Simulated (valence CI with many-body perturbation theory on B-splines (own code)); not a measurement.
# Hyperfine factors and g values of Mt LXXI

Computed by relativistic CI+MBPT: three valence electrons over a frozen Dirac-Fock core [Kr], radial functions for each j: 7 s, 7 p, 8 d, 6 f, 4 g, 1 h, with the one-electron correlation potential Σ1 (screened to all orders), the two-electron term Σ2, the three-electron term Σ3, Breit, model QED; selected single and double excitations, second order for the rest, scaled by the run's own slope (own B-spline code, finite nucleus).

The last digits are not significant, and no measured levels were compared; by estimate large intervals hold to a few tenths of a per cent, small ones and those within an open d or f shell to about a per cent. Excitations out of the core, of the other parity, are not computed and may begin above about 240 eV (a cautious bound); beyond it only levels of the ground parity were kept, without lifetimes.

A/g_I is the dipole constant over the nuclear g factor μ/I (μ in nuclear magnetons, uniformly magnetised nucleus), B/Q the quadrupole constant per barn. Both hold the static response of the core; the bare values leave it out. Large factors of s and p1/2 electrons are usually good to 5 to 10 %; those of open d and f shells near neutrality can be off by tens of per cent, and small factors of p3/2, d and f electrons come from cancelling terms and can be off by a factor of two or in sign, in half-filled shells by more. B is blank for J = 1/2, where it vanishes, and for nearly pure S terms. Energies count from the lowest level.

Levels are named by their leading jj configuration (3d3/2^4 stands for four electrons in 3d with j = 3/2), which in mixed levels can hold well under half, so a name can repeat and another be missing. Letters in brackets count levels of one name in rising energy.

```tsv
Level	E (× 10³ cm⁻¹)	g	A/g_I (MHz)	A/g_I bare	B/Q (MHz/b)	B/Q bare
(4d3/2^3) J=3/2	0.00	0.764	140000	139000	-113000	-110000
(4d3/2^2 4d5/2) J=5/2 [a]	1079.7	1.060	75500	76700	-63200	-61800
(4d3/2^2 4d5/2) J=3/2	1108.3	1.144	59000	61100	-11500	-11000
(4d3/2^2 4d5/2) J=9/2	1134.9	1.016	87600	88500	109000	104000
(4d3/2^2 4d5/2) J=7/2	1139.3	1.024	84900	85800	47400	45200
(4d3/2^2 4d5/2) J=1/2	1139.4	1.756	-77400	-69400		
(4d3/2^2 4d5/2) J=5/2 [b]	1273.5	1.188	49600	52200	182000	175000
(4d3/2 4d5/2^2) J=7/2 [a]	2205.7	1.141	56300	58200	-27600	-27100
(4d3/2 4d5/2^2) J=9/2	2236.1	1.123	62700	64500	18200	16600
(4d3/2 4d5/2^2) J=3/2 [a]	2259.0	1.084	73400	75000	-96000	-92500
(4d3/2 4d5/2^2) J=5/2 [a]	2275.9	1.341	9660	13400	102000	97700
(4d3/2 4d5/2^2) J=1/2	2276.3	1.559	-43400	-37800		
(4d3/2 4d5/2^2) J=11/2	2286.3	1.079	72200	73600	206000	198000
(4d3/2 4d5/2^2) J=7/2 [b]	2331.5	1.068	76100	77400	45200	44200
(4d3/2 4d5/2^2) J=5/2 [b]	2336.3	1.060	79200	80600	-35400	-34100
(4d3/2 4d5/2^2) J=3/2 [b]	2446.6	0.837	130000	129000	141000	137000
(4d5/2^3) J=9/2	3363.6	1.178	47700	50000	4570	4440
(4d5/2^3) J=3/2	3433.8	1.176	48000	50200	1390	1310
(4d5/2^3) J=5/2	3486.4	1.178	47800	50000	4170	4030
```

The calculation behind this took 26 s of wall time on one thread of Intel Xeon at 2.3 GHz. The host was shared, so the time is rough.
